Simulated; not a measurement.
A nudged elastic band was laid between two geometries of C2H7Ga (10 atoms, charge 0, multiplicity 1).

Method: RKS PBE0-D4/def2-mTZVP.

```json
{
  "movable images": "9",
  "climbing image": "yes",
  "spring": "5.0 eV/Å²",
  "optimiser": "quadratic models (default)",
  "start path": "through a guess of the saddle point",
  "force threshold": "0.05 eV/Å",
  "iteration limit": "60",
  "end points": "relaxed"
}
```

First end point:

```xyz
10
Properties=species:S:1:pos:R:3
Ga 0.213 0.039 0.110
H 0.201 0.023 1.689
H 1.600 0.105 -0.643
C -1.484 -0.029 -0.903
H -1.993 -0.958 -0.614
H -2.131 0.769 -0.518
C -1.359 0.063 -2.418
H -2.333 0.004 -2.913
H -0.896 1.003 -2.730
H -0.741 -0.742 -2.824
```

Last end point:

```xyz
10
Properties=species:S:1:pos:R:3
Ga -0.353 0.247 -0.188
H 3.041 -0.084 2.426
H 2.487 0.020 1.937
C -2.044 0.010 -1.324
H -2.523 -0.943 -1.055
H -2.770 0.790 -1.053
C -1.752 0.051 -2.823
H -2.652 -0.079 -3.433
H -1.304 1.003 -3.125
H -1.052 -0.736 -3.126
```

(1) Which bonds break or form, and what moves?

(2) Give the energies along the band, and the barrier.

(3) What is the geometry of the highest image?

Answers

(1) Bonds broken: Ga1–H2, Ga1–H3. Bonds formed: H2–H3. C2H7Ga becomes C2H5Ga + H2.

(2) The run converged. The highest image is number 3 of 0 to 10, 2.61 eV above the first end and 1.70 eV above the last; the last end lies 0.91 eV above the first. A structure lower than the last end lies on the path between it and the top, so the climb from that side starts below the end, which may itself be a saddle point or a shallow side well. Neighbouring images differ by up to 1.7 eV, so the band resolves the path poorly. A vibrational analysis at the climbing image gives one clearly imaginary mode, 1283i cm⁻¹: a first-order saddle point. The orbitals stay closed-shell, which can raise the energy where a bond breaks towards radicals; this wasn't checked here.

```json
{"image": "0", "path coordinate (Å)": "0.00", "energy (eV)": "0.00", "Ga1–H2 (Å)": "1.58", "Ga1–H3 (Å)": "1.58", "H2–H3 (Å)": "2.72"}
{"image": "1", "path coordinate (Å)": "0.78", "energy (eV)": "0.10", "Ga1–H2 (Å)": "1.58", "Ga1–H3 (Å)": "1.57", "H2–H3 (Å)": "2.65"}
{"image": "2", "path coordinate (Å)": "1.55", "energy (eV)": "0.87", "Ga1–H2 (Å)": "1.59", "Ga1–H3 (Å)": "1.53", "H2–H3 (Å)": "2.16"}
{"image": "3", "path coordinate (Å)": "2.33", "energy (eV)": "2.61", "Ga1–H2 (Å)": "1.86", "Ga1–H3 (Å)": "1.58", "H2–H3 (Å)": "1.38"}
{"image": "4", "path coordinate (Å)": "3.23", "energy (eV)": "0.97", "Ga1–H2 (Å)": "2.60", "Ga1–H3 (Å)": "2.36", "H2–H3 (Å)": "0.76"}
{"image": "5", "path coordinate (Å)": "4.13", "energy (eV)": "0.90", "Ga1–H2 (Å)": "3.34", "Ga1–H3 (Å)": "2.97", "H2–H3 (Å)": "0.75"}
{"image": "6", "path coordinate (Å)": "5.04", "energy (eV)": "0.90", "Ga1–H2 (Å)": "3.79", "Ga1–H3 (Å)": "3.24", "H2–H3 (Å)": "0.75"}
{"image": "7", "path coordinate (Å)": "5.94", "energy (eV)": "0.91", "Ga1–H2 (Å)": "4.02", "Ga1–H3 (Å)": "3.36", "H2–H3 (Å)": "0.75"}
{"image": "8", "path coordinate (Å)": "6.84", "energy (eV)": "0.91", "Ga1–H2 (Å)": "4.18", "Ga1–H3 (Å)": "3.47", "H2–H3 (Å)": "0.75"}
{"image": "9", "path coordinate (Å)": "7.75", "energy (eV)": "0.91", "Ga1–H2 (Å)": "4.24", "Ga1–H3 (Å)": "3.51", "H2–H3 (Å)": "0.75"}
{"image": "10", "path coordinate (Å)": "8.65", "energy (eV)": "0.91", "Ga1–H2 (Å)": "4.30", "Ga1–H3 (Å)": "3.55", "H2–H3 (Å)": "0.75"}
```

(3) 
```xyz
10
Properties=species:S:1:pos:R:3
Ga 0.622 0.113 -0.522
H 0.201 -0.027 1.287
H 1.483 0.103 0.802
C -1.304 -0.012 -1.016
H -1.685 -0.940 -0.581
H -1.817 0.796 -0.488
C -1.552 0.050 -2.514
H -2.623 -0.014 -2.736
H -1.184 0.980 -2.952
H -1.062 -0.771 -3.044
```

The run took 6.5 min on 2 threads of Arm Neoverse V1, with other jobs on the host, peak memory 0.21 GiB.
